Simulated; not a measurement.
## Abstraction of Br: CBrClF2 + BCl2 → CClF2 + BBrCl2

Species: CBrClF2 `FC(F)(Cl)Br`, singlet; BCl2 `Cl[B]Cl`, doublet; CClF2 (chlorodifluoromethyl radical) `F[C](F)Cl`, doublet; BBrCl2 (bromodichloroborane) `ClB(Cl)Br`, singlet. A radical takes Br: the energy is the difference in strength between the C–Br bond broken and the B–Br bond made.

Shapes, held fixed at every level: PBE0-D4/def2-TZVP. Programs: an electronic-structure code. The zero-point and thermal change to 298 K, harmonic and unscaled (PBE0-D4/def2-TZVP), is +1.1 kJ/mol.

Task: Estimate ΔH(298 K) of this reaction.

Result: The highest level, CCSD(T)/def2-TZVPP, gives ΔH(298 K) = -148.0 kJ/mol; the levels span -165.0 to -140.6. The column of differences is taken from that level and isn't an error. No measured value is set beside it here. Open shells run unrestricted. Relativity is left out for Br. Outer-core shells of Br are correlated in most correlated rows, in sets that cover them unevenly. Core time is wall time times threads, on shared x86 and Arm servers, and rough.

```json
{"level": "MP2/def2-TZVPP", "kind": "perturbation theory", "ΔH(298 K) (kJ/mol)": "-148.6", "less CCSD(T)/def2-TZVPP": "-0.6", "core time (sum over the molecules)": "–"}
{"level": "HF/def2-TZVPP", "kind": "Hartree–Fock", "ΔH(298 K) (kJ/mol)": "-165.0", "less CCSD(T)/def2-TZVPP": "-17.0", "core time (sum over the molecules)": "–"}
{"level": "SPW92/def2-TZVPP", "kind": "LDA", "ΔH(298 K) (kJ/mol)": "-140.6", "less CCSD(T)/def2-TZVPP": "+7.4", "core time (sum over the molecules)": "7.5 s"}
{"level": "PBE-D4/def2-TZVPP", "kind": "GGA", "ΔH(298 K) (kJ/mol)": "-144.1", "less CCSD(T)/def2-TZVPP": "+3.9", "core time (sum over the molecules)": "14 s"}
{"level": "PBE0-D4/def2-TZVPP", "kind": "global hybrid", "ΔH(298 K) (kJ/mol)": "-150.5", "less CCSD(T)/def2-TZVPP": "-2.5", "core time (sum over the molecules)": "18 s"}
{"level": "CCSD(T)/def2-SVP", "kind": "coupled cluster or CI", "ΔH(298 K) (kJ/mol)": "-160.4", "less CCSD(T)/def2-TZVPP": "-12.4", "core time (sum over the molecules)": "15 s"}
{"level": "CCSD(T)/def2-TZVPP", "kind": "coupled cluster or CI", "ΔH(298 K) (kJ/mol)": "-148.0", "less CCSD(T)/def2-TZVPP": "0.0", "core time (sum over the molecules)": "2.9 min"}
```

Cost: 24 timed runs behind this (inputs of 3 to 5 atoms) took 0.55 to 61 s of wall time each (median 3.1 s), on 2 threads of AMD EPYC 7R13 (where recorded), plus one NVIDIA H100 GPU for one of the runs. For example: PBE-D4/def2-TZVPP single point (4 runs), 1.1 to 4.1 s each on 2 threads; PBE0-D4/def2-TZVPP single point (4 runs), 1.4 to 3.2 s each on 2 threads; CCSD(T)/def2-TZVPP single point (4 runs), 6.5 to 37 s each on 2 threads, plus one NVIDIA H100 GPU for one of the runs; PBE0-D4/def2-TZVP vibrational analysis (4 runs), 9 to 61 s each on 2 threads. This isn't a like-for-like benchmark. Some hosts and some GPUs were shared, and the program was a development build.
